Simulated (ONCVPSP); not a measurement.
## Np: one change to an ONCV potential, before and after

ONCVPSP 4.0.1 input, shortened (lines: element, Z, core and valence counts, functional; n l f; lmax; l rc ep ncon nbas qcut; lloc lpopt rc5 dvloc0; l nproj debl; icmod fcfact rcfact), PW91, fully relativistic:

```
  Np 93.00   13    6  -109134      upf
    1    0    2.00
    2    0    2.00
    2    1    6.00
    3    0    2.00
    3    1    6.00
    3    2   10.00
    4    0    2.00
    4    1    6.00
    4    2   10.00
    4    3   14.00
    5    0    2.00
    5    1    6.00
    5    2   10.00
    5    3    4.00
    6    0    2.00
    6    1    6.00
    6    2    1.00
    7    0    1.50
    7    1    0.50
    3
    0    2.70    0.00    5    9    4.70
    1    2.80    0.00    4    7    4.30
    2    3.50    0.00    3    7    5.00
    3    1.55    0.00    4    8   12.50
    4    5    1.00    2.00
    0    2    2.30
    1    3    2.00
    2    2    3.30
    3    2    3.40
    2    0.60    0.90
```

Open shells are filled in proportion to 2j + 1.

Change: local potential polynomial inside 1.00 bohr (lpopt 5, dvloc0 0 Ha).

Cutoffs: the cutoffs (Ha) at which the residual kinetic energy of the hardest occupied pseudo-wave falls to 1 and 0.1 mHa per electron; they do not see the model core or the augmentation charge, which bear on the density cutoff. Errors are all-electron minus pseudo energies relative to the spin-unpolarised reference configuration.

Problem. What does the change do?

Solution. The potential gets neither clearly harder nor softer (52 Ha and 60 Ha → 52 Ha and 60 Ha); the bound ghosts move from f, p, s to p, s; the lowest positive-energy flag moves from d5/2 at 45.4 eV to d5/2 at 26.0 eV; of the 4 tests that both files solve, the error grows in 1 and shrinks in 0 by more than 15 % and 0.3 meV (median size 0.6 → 0.7 meV). In the separable form a ghost depends on how the local part lies against the semilocal potential of the channel, so the choice of the local part can create or remove one.

```tsv
quantity	base	changed
cutoff, loose	52 Ha	52 Ha
cutoff, tight	60 Ha	60 Ha
bound ghosts	s, p3/2, p1/2, f5/2	s, p3/2, p1/2
GHOST(+) flags under 300 eV	d5/2 at 45.4 eV, d3/2 at 56.4 eV	d5/2 at 26.0 eV, d3/2 at 37.0 eV
error for 5f4 6s2 6p6 6d1 7s2 7p0, meV [ΔE -1.59 eV]	-0.1	-0.1
error for 5f4 6s2 6p6 6d1 7s1 7p0, meV [ΔE 5.29 eV]	-0.1	-0.1
error for 5f4 6s2 6p6 6d1 7s0 7p0, meV [ΔE 17.58 eV]	-1.0	-1.3
error for 5f5 6s2 6p6 6d1 7s0 7p0, meV [ΔE 5.94 eV]	+29	+30
s: phases at 2.74 bohr within 0.05 rad from the reference energy up to (Ha; the scan ends near 5)	2.6	2.4
p3/2: phases at 2.84 bohr within 0.05 rad from the reference energy up to (Ha; the scan ends near 5)	4.7	4.6
p1/2: phases at 2.84 bohr within 0.05 rad from the reference energy up to (Ha; the scan ends near 5)	to the end of the scan	to the end of the scan
d5/2: phases at 3.55 bohr within 0.05 rad from the reference energy up to (Ha; the scan ends near 5)	0.7	0.7
d3/2: phases at 3.55 bohr within 0.05 rad from the reference energy up to (Ha; the scan ends near 5)	0.7	0.7
f7/2: phases at 1.57 bohr within 0.05 rad from the reference energy up to (Ha; the scan ends near 5)	to the end of the scan	to the end of the scan
f5/2: phases at 1.57 bohr within 0.05 rad from the reference energy up to (Ha; the scan ends near 5)	4.4	to the end of the scan
rms error of d²Exc/dni dnj with the model core, mHa	2.54	2.53
```

 A true bound ghost makes a file unfit for plane-wave use even where its test errors are small: the radial tests pick states by their node count and pass the ghost by.

The phases are scanned on a grid, which can step over a narrow ghost, so a range of agreement may be shorter than given.

Two timed runs behind this took 11 s of wall time each, on one thread (processor not recorded).
